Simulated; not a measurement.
A set of 12 reactions (ligand exchange), with CCSD(T)/CBS values in kJ/mol:

```csv
reaction,ΔE
`CB[SiH2]Cl` + `C=CN[SiH2]Cl` → `C=CN([SiH2]Cl)[SiH2]Cl` + `BC`,-76.6
`[F][Sn]([F])([F])[SiH3]` + `C[O][SnH]([OH])[Cl]` → `C[O][SnH]([Cl])[O][SiH3]` + `[F][SnH]([F])[F]`,-57.5
`CBC(F)Cl` + HCl → `CBCl` + `FCCl`,-89.3
`[CH3][Ga]([OH])[OH]` + CH₃OH → `C[O][Ga]([OH])[OH]` + CH₄,-53.1
`[AlH2][CH2]CBr` + `SBS` → `[AlH2][S]BS` + `CCBr`,-115.7
`FB(F)[Si](F)(F)F` + `O[SiH3]` → `FB(F)O[SiH3]` + `F[SiH](F)F`,-167.9
`B[SiH2][AsH]C` + `C[NH][GeH3]` → `B[N](C)[GeH3]` + `C[AsH][SiH3]`,-175.3
`O[SiH2]OBF` + `C[SiH](O)F` → `C[SiH](F)O[SiH2]O` + `OBF`,-25.4
`C[SiH2][Al]([F])[F]` + `OCO` → `C[SiH2]OCO` + `[F][AlH][F]`,-84.6
`O[SiH2]OBF` + `OCO` → `OCO[SiH2]O` + `OBF`,-3.4
`[SiH3]B([SiH3])[SiH3]` + `CC#CS` → `CC#CS[SiH3]` + `[SiH3]B[SiH3]`,-58.8
`CB[SiH2]Cl` + NH₃ → `CBN` + `[SiH3]Cl`,-158.0
```

Isolated molecules relaxed with PBE0-D4/def2-TZVP; ΔE leaves out vibrations. CCSD(T)/CBS adds triple-zeta CCSD(T) − MP2 to the extrapolated MP2 energy (def2 sets, frozen cores). This one scheme is used for every species. DFT in def2-TZVPP. B3LYP here is the variant with VWN-RPA as its local correlation; programs differ in this. def2 core potentials past Kr. For As, Br, Ga, Ge, Sn outer-core shells are correlated without core-valence functions, which leaves a few kJ/mol of doubt a bond. Scalar relativity is left out up to krypton. One conformer a species, not always the lowest. Close contacts that the SMILES don't draw, and that count in the energies: Cl···B 2.39 Å in `CBC(F)Cl`.

Q: Give the mean, mean absolute and largest difference (level minus CCSD(T)/CBS, kJ/mol) for: PBE0-D4, B3LYP-D4, ωB97M-V, B2PLYP, B3LYP, HF/def2-TZVPP, MP2/def2-TZVPP, CCSD/def2-TZVPP, CCSD(T)/def2-TZVPP, HF/def2-QZVPP, SCS-MP2/def2-QZVPP, HF/CBS(def2), MP2/CBS(def2), CCSD/CBS(def2). (Estimate.)

A: the program gave:
```json
{"level": "PBE0-D4", "mean": "6.4", "mean absolute": "6.7", "largest": "18.4"}
{"level": "B3LYP-D4", "mean": "0.7", "mean absolute": "2.5", "largest": "-5.2"}
{"level": "ωB97M-V", "mean": "-0.9", "mean absolute": "2.1", "largest": "-5.9"}
{"level": "B2PLYP", "mean": "-1.4", "mean absolute": "3.9", "largest": "-8.4"}
{"level": "B3LYP", "mean": "2.9", "mean absolute": "5.7", "largest": "20.2"}
{"level": "HF/def2-TZVPP", "mean": "-8.4", "mean absolute": "12.0", "largest": "-25.0"}
{"level": "MP2/def2-TZVPP", "mean": "-6.1", "mean absolute": "6.1", "largest": "-10.8"}
{"level": "CCSD/def2-TZVPP", "mean": "-1.8", "mean absolute": "2.8", "largest": "-7.5"}
{"level": "CCSD(T)/def2-TZVPP", "mean": "-1.5", "mean absolute": "2.3", "largest": "-7.7"}
{"level": "HF/def2-QZVPP", "mean": "-9.0", "mean absolute": "12.6", "largest": "-26.2"}
{"level": "SCS-MP2/def2-QZVPP", "mean": "-5.7", "mean absolute": "5.9", "largest": "-11.7"}
{"level": "HF/CBS(def2)", "mean": "-9.1", "mean absolute": "12.7", "largest": "-26.3"}
{"level": "MP2/CBS(def2)", "mean": "-4.6", "mean absolute": "4.6", "largest": "-10.5"}
{"level": "CCSD/CBS(def2)", "mean": "-0.3", "mean absolute": "1.6", "largest": "-3.4"}
```

The largest T1 diagnostic in the set is 0.015, for `[F][SnH]([F])[F]` (customary mark 0.02).

CCSD(T)/CBS is a level of theory with its own doubt, and the functionals carry their triple-zeta basis error, so these figures describe this set and don't rank the functionals.

Wall-clock times of runs on species here (2 to 14 atoms): PBE0-D4/def2-TZVPP single point (44 runs), 0.2 to 8 s each on 2 to 4 threads, plus one NVIDIA H100 GPU for 3 of the runs; B97M-V/def2-TZVPP single point (32 runs), 0.7 to 16 s each on 2 to 4 threads, plus one NVIDIA H100 GPU for one of the runs; wB97M-V/def2-TZVPP single point (44 runs), 0.8 to 21 s each on 2 to 4 threads, plus one NVIDIA H100 GPU for 3 of the runs; MP2/def2-QZVPP single point (34 runs), 3.9 to 37 s each on 2 to 4 threads, plus one NVIDIA H100 GPU for 6 of the runs; PBE0-D4/def2-TZVP relaxation (43 runs), 0.65 s to 3 min each on 2 to 4 threads, plus one NVIDIA H100 GPU for 6 of the runs; PBE0-D4/def2-TZVP vibrational analysis (32 runs), 1.5 s to 3 min each on 2 to 4 threads, plus one NVIDIA H100 GPU for 2 of the runs. They ran on various AMD EPYC, Arm Neoverse and Intel Xeon processors (where recorded). Some hosts and some GPUs were shared, and the program was a development build.
